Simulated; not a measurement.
Li₁₉⁺. Charge 1, multiplicity 1. Geometry PBE/def2-SVP, basis def2-TZVP.

```csv
atom,x (Å),y (Å),z (Å)
Li1,0.571,-1.828,1.790
Li2,1.550,-3.028,-0.965
Li3,-2.434,-2.297,2.363
Li4,2.880,2.028,-0.508
Li5,-0.096,2.491,-0.205
Li6,-1.284,0.103,1.252
Li7,-1.407,2.714,2.461
Li8,-3.906,-0.329,0.147
Li9,-3.357,-1.692,-2.917
Li10,1.040,1.459,-3.032
Li11,-1.742,0.496,-1.732
Li12,1.030,-0.262,-0.765
Li13,-0.635,-0.088,4.049
Li14,3.207,-0.781,-2.437
Li15,3.364,-0.823,0.714
Li16,-1.513,-2.126,-0.583
Li17,1.268,1.256,2.004
Li18,1.504,4.230,1.583
Li19,-0.040,-1.523,-3.219
```

```
run  HOMO (eV)  LUMO (eV)
  A      -5.54      -4.86
  B      -5.96      -4.50
  C      -5.77      -4.46
  D      -5.66      -4.82
  E      -5.58      -4.98
  F      -6.43      -3.61
```

B3LYP takes the VWN-RPA correlation. HSE06 is defined as in plane-wave codes, on full-range PBE exchange. Another isomer (singlet) lies 0.29 eV lower at PBE0/def2-TZVP; other spin states weren't run for this one.

The runs used B3LYP, CAM-B3LYP, HSE06, PBE, PBE0, r2SCAN. Estimate which is which.

A r2SCAN (0 % exact exchange); B PBE0 (25 % exact exchange); C B3LYP (20 % exact exchange); D HSE06 (range-separated); E PBE (0 % exact exchange); F CAM-B3LYP (range-separated). Exact exchange lowers occupied and raises empty levels; among semilocal functionals meta-GGAs tend to open the gap a little, and such runs are hard to tell apart. The gap grows from 0.60 eV (PBE) to 2.82 eV (CAM-B3LYP). The restricted singlet is unstable towards broken spin symmetry in Hartree–Fock (as tested in another run); at r2SCAN/def2-TZVP, PBE0/def2-TZVP, B3LYP/def2-TZVP, HSE06/def2-TZVP and others this wasn't settled.

Timing: 6 timed runs behind this (inputs of 19 atoms) took 6.5 to 13 s of wall time each (median 9.3 s), on 4 threads of Arm Neoverse V2. Of these: PBE/def2-TZVP single point, 6.5 s; B3LYP/def2-TZVP single point, 8 s; CAM-B3LYP/def2-TZVP single point, 11 s; PBE0/def2-TZVP single point, 11 s; r2SCAN/def2-TZVP single point, 13 s. Launch command: `dft run in.yaml --threads 4 --pin off --events-out ev --progress --plain --max-ram 4787MiB`. This isn't a like-for-like benchmark. The hosts were shared, and the program was a development build.
